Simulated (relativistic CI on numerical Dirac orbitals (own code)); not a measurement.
**Cn XLIX: q coefficients and field-shift factors**

Computed by Dirac-Coulomb-Breit CI, separate exchange-only KLI orbitals for each configuration, derivatives by finite differences, unscaled Slater integrals, QED left out (own radial code, finite nucleus).

Configuration list (outside the closed core [Kr] 4d10 4f14): 5s2 5p2, 5s2 5p 5d, 5s 5p3, 5s2 5d2, 5p4, 5s2 5p 5f, 5s 5p2 5d, 5s2 5f2. Levels of other configurations are missing.

With x = (α/α₀)² − 1 an excitation energy changes as ω = ω₀ + qx; K = 2q/ω₀ is the relative enhancement. Terms are leading LS components, so labels can repeat. The field-shift factor is F = δν/δ⟨r²⟩ for the transition from the lowest level.

Lowest level 5s2 5p2 3P_0.

```
          Level  ω₀ (cm⁻¹)   q (cm⁻¹)     K  F (GHz/fm²)
   5s2 5p2 3P_1    2148570  3.845e+06  3.58        -7690
   5s2 5p2 1D_2    2177363  3.834e+06  3.52        -7670
   5s 5p3 3P°_2    3074433   4.08e+06  2.65       -33900
   5s 5p3 3D°_1    3182072  4.046e+06  2.54       -33100
5s2 5p 5d 3F°_2    3531773  3.934e+06  2.23        -7400
5s2 5p 5d 3D°_1    3658590  3.887e+06  2.12        -8010
5s2 5p 5d 3P°_2    3968631  4.317e+06  2.18        -7560
5s2 5p 5d 3F°_3    3974025  4.316e+06  2.17        -7270
   5s2 5p2 3P_2    4350108  7.681e+06  3.53       -15500
   5s2 5p2 1S_0    4417057  7.684e+06  3.48       -15500
 5s 5p2 5d 3D_1    4455702  4.186e+06  1.88       -34000
 5s 5p2 5d 3D_2    4483728  4.181e+06  1.86       -33900
 5s 5p2 5d 3D_3    4872938  4.569e+06  1.88       -33700
 5s 5p2 5d 3F_2    4928122  4.549e+06  1.85       -33800
   5s 5p3 3D°_2    5182579  7.894e+06  3.05       -41500
   5s 5p3 3D°_3    5256770    7.9e+06  3.01       -41300
   5s 5p3 3P°_0    5294428   7.88e+06  2.98       -40900
   5s 5p3 3P°_1    5361380   7.89e+06  2.94       -41000
   5s 5p3 1D°_2    5365355  7.856e+06  2.93       -40300
   5s 5p3 3P°_1    5372553  7.868e+06  2.93       -41200
 5s2 5p 5f 3G_3    5621464  4.341e+06  1.54        -7220
 5s2 5p 5f 3F_2    5667710  4.336e+06  1.53        -7250
 5s2 5p 5f 3D_3    5755775   4.43e+06  1.54        -7310
```

At this charge energies of transitions that change n are usually good to better than 1 %, and those within a shell (Δn = 0) to a few per cent.
